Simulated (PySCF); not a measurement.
A side-by-side comparison of computed properties.

First species: CH9ClSi3.
InChI=1S/CH9ClSi3/c1-3-5-4-2/h3-5H2,1H3

Second species: CH9ClSi3.
SMILES with atom numbers: `[SiH3:1][C:2]([SiH3:3])([SiH3:4])[Cl:5]` (hydrogens: H6, H7, H8 on Si1; H9, H10, H11 on Si3; H12, H13, H14 on Si4)

Levels: B3LYP/def2-SVPD for dipole moment, HOMO energy, LUMO energy, HOMO–LUMO gap, static isotropic polarisability and electronic spatial extent ⟨r²⟩ about the centre of nuclear charge; TDDFT B3LYP/def2-SVPD for lowest singlet excitation; TDA B3LYP/def2-SVPD for lowest triplet excitation (Tamm–Dancoff). Geometries: GFN2-xTB. Each species is one conformer at its optimised geometry, gas phase, non-relativistic unless stated; the electronic structure was computed with PySCF and density fitting.

The conformers computed, where there is a choice (atom-mapped SMILES and torsion angles):
- `[CH3:1][SiH2:2][SiH2:3][SiH2:4][Cl:5]`: C1–Si2–Si3–Si4 30°, Si2–Si3–Si4–Cl5 42°

```tsv
property	column X	column Y
dipole moment	1.30 D	1.33 D
HOMO energy	-7.90 eV	-7.96 eV
LUMO energy	-0.77 eV	-1.02 eV
HOMO–LUMO gap	7.13 eV	6.94 eV
lowest singlet excitation	5.98 eV	6.06 eV
lowest triplet excitation (Tamm–Dancoff)	5.37 eV	5.43 eV
static isotropic polarisability	107.1 au	112.9 au
electronic spatial extent ⟨r²⟩ about the centre of nuclear charge	1133 bohr²	1408 bohr²
```

Problem. Which column belongs to which species?

Solution. Column X is the second species and column Y the first. The first has 14 atoms and 74 electrons, the second 14 and 74.

Problem. How does each property change from the first species to the second?

Solution. dipole moment -0.03 D; HOMO energy +0.06 eV; LUMO energy +0.25 eV; HOMO–LUMO gap +0.19 eV; lowest singlet excitation -0.08 eV; lowest triplet excitation (Tamm–Dancoff) -0.06 eV; static isotropic polarisability -5.8 au; electronic spatial extent ⟨r²⟩ about the centre of nuclear charge -275 bohr².

On the first: The vertical singlet–triplet gap S1 − T1 is 0.63 eV (TDDFT singlet less Tamm–Dancoff triplet; S1: HOMO→LUMO, weight 0.87; T1: HOMO→LUMO, weight 0.94).

On the second: No computed singlet falls in the visible range (750 to 380 nm, 1.65 to 3.26 eV); S1 lies 2.72 eV above its blue end. Point group C3v permits a dipole; with 1.30 D the species has a pure rotational spectrum.

Of two timed runs behind this (TDDFT B3LYP/def2-SVPD; inputs of 14 atoms), the shorter took 48 s of wall time and the longer 55 s, on one thread of Arm Neoverse N1. The hosts were shared with other jobs, which can slow a run.
